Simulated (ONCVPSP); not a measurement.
**PBE ONCV dataset for americium, fully relativistic all-electron reference.**

* Element: americium (Am)
* Generator: ONCVPSP 4.0.1
* Type: optimised norm-conserving Vanderbilt (ONCV)
* Functional: PBE
* Relativity: fully relativistic
* Frozen core: [Xe] 4f14 5d10
* Valence charge: 17
* Reference configuration: 5f6.5 6s2 6p6 6d0.5 7s2
* Partial waves: 6s+7s: rc 2.10 bohr, ncon 3, nbas 8, qcut 5 1/bohr, 2 projectors; 6p: rc 1.65 bohr, ncon 4, nbas 7, qcut 5.4 1/bohr, 1 projector; 6d: rc 3.05 bohr, ncon 4, nbas 8, qcut 2.6 1/bohr, 2 projectors, debl 3 Ha; 5f: rc 1.45 bohr, ncon 4, nbas 8, qcut 11.1 1/bohr, local
* Local potential: the f channel
* Core correction: polynomial model core, fcfact 0.75

Open shells are filled in proportion to 2j + 1.

All-electron outer shells of the reference configuration (PBE, scalar-relativistic, ld1.x):

```json
{"shell": "5d", "level (eV)": "-113.37", "outermost node (bohr)": "0.41", "outermost maximum (bohr)": "0.75"}
{"shell": "6s", "level (eV)": "-52.44", "outermost node (bohr)": "0.73", "outermost maximum (bohr)": "1.26"}
{"shell": "6p", "level (eV)": "-24.12", "outermost node (bohr)": "0.83", "outermost maximum (bohr)": "1.52"}
{"shell": "5f", "level (eV)": "-4.24", "outermost node (bohr)": "0.41", "outermost maximum (bohr)": "0.95"}
{"shell": "7s", "level (eV)": "-4.19", "outermost node (bohr)": "1.65", "outermost maximum (bohr)": "3.35"}
{"shell": "6d", "level (eV)": "-1.65", "outermost node (bohr)": "1.00", "outermost maximum (bohr)": "2.36"}
```

Task: Does the generator finish with these settings?

Result: No. ONCVPSP 4.0.1 stopped with "oncvpsp_r: lschvkbb convergence ERROR, n= 4 l= 3": the bound-state solver with the separable projectors failed.

Run time: the ONCVPSP run behind this lasted 2.2 s of wall time on one thread (processor not recorded).
